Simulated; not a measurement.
Reaction (ligand exchange at the Al–C bond): `B[C](=C)[AlH][CH3]` + `BO` → `B[O][AlH][CH3]` + `BC=C`

Gas-phase electronic energies from the program, PBE0-D4/def2-TZVP geometries. CBS: MP2 limit from def2 TZ/QZ plus the TZ coupled-cluster correction, frozen cores. This one scheme is used for every species. Functionals use def2-TZVPP. B3LYP here is the variant with VWN-RPA as its local correlation; programs differ in this. Each species was taken in one conformer, which may not be the lowest.

CCSD(T)/CBS gives -33.5 kcal/mol.

(1) Another level gave -34.5 kcal/mol. Which?
A. r2SCAN/def2-TZVPP
B. HF/def2-TZVPP
C. ωB97M-V/def2-TZVPP
D. B3LYP/def2-TZVPP

Largest T1 diagnostic among the species: 0.014.

Answers

(1) A. r2SCAN -34.5, HF/def2-TZVPP -37.9, ωB97M-V -33.4, B3LYP -36.0 kcal/mol.

The D4 term adds +1.3 kcal/mol with B3LYP and +0.7 kcal/mol with PBE0; it sums over pairs of atoms, weighted by their polarisabilities, and B3LYP, whose exchange is more repulsive, gets the larger term. In def2-TZVPP, CCSD(T) changes the Hartree–Fock value by +4.7 kcal/mol (the triples alone add +0.9 kcal/mol) and MP2 changes it by +4.6 kcal/mol.

CCSD(T)/CBS has its own doubt, a few kJ/mol and more with outer-core shells, so smaller differences from it don't rank the levels.

Wall times of runs on species here (5 to 13 atoms): PBE0-D4/def2-TZVPP single point (4 runs), 0.65 to 3.3 s each on 2 to 4 threads; PBE0-D4/def2-TZVP vibrational analysis (3 runs), 13 s to 2.2 min each on 2 threads. The processor was Arm Neoverse V1 (where recorded). Some hosts were shared, so the times are rough. The program was a development build.
